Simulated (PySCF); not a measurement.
# Orbital picture of CdAt

M06-2X at R = 2.816 Å; Cd def2-SVP with ECP28, At def2-SVP with ECP60; scalar-relativistic core potentials (PySCF 2.14). State: ²Σ⁺ (doublet), unpaired electrons σ ↑. Only the outer orbitals are listed, counted within each symmetry, core potentials removing the inner ones.

| spin | orbital | occ. | ε (eV) | on Cd (%) | main shells (%) |
| --- | --- | --- | --- | --- | --- |
| α | 8σ | 1 | -10.04 | 40 | 59 At p, 39 Cd s |
| α | 5π | 1 | -8.09 | 3 | 97 At p |
| α | 5π | 1 | -8.09 | 3 | 97 At p |
| α | 9σ | 1 | -7.04 | 70 | 55 Cd s, 30 At p, 15 Cd p |
| α | 6π | 0 | -0.38 | 98 | 98 Cd p |
| α | 6π | 0 | -0.38 | 98 | 98 Cd p |
| α | 10σ | 0 | 0.95 | 103 | 94 Cd p, 8 Cd s |
| β | 8σ | 1 | -9.22 | 41 | 57 At p, 38 Cd s |
| β | 5π | 1 | -7.97 | 3 | 96 At p |
| β | 5π | 1 | -7.97 | 3 | 96 At p |
| β | 9σ | 0 | -3.64 | 77 | 52 Cd s, 26 Cd p, 22 At p |
| β | 6π | 0 | -0.88 | 97 | 97 Cd p |
| β | 6π | 0 | -0.88 | 97 | 97 Cd p |

Which are the highest filled and the lowest empty level, where do they sit, and how wide is the gap?

Highest filled α 9σ at -7.04 eV (in %: 55 Cd s, 30 At p, 15 Cd p); lowest empty β 9σ at -3.64 eV (in %: 52 Cd s, 26 Cd p, 22 At p); the gap at M06-2X is 3.40 eV.

The bond order (Mayer) is 0.89. The ⟨S²⟩ is 0.759 and the charge on Cd (Mulliken, basis-dependent) is 0.36. The charge on Cd (Löwdin, basis-dependent) is 0.17 and the dipole moment (positive dipole means Cd(−)At(+)) is -3.07 D.

Shares are Mulliken populations and can fall outside 0 to 100 %.

These are scalar-relativistic numbers at best; spin–orbit coupling would shift them, the dissociation energy most. The state was picked by a PBE0 search and need not be the measured ground state.
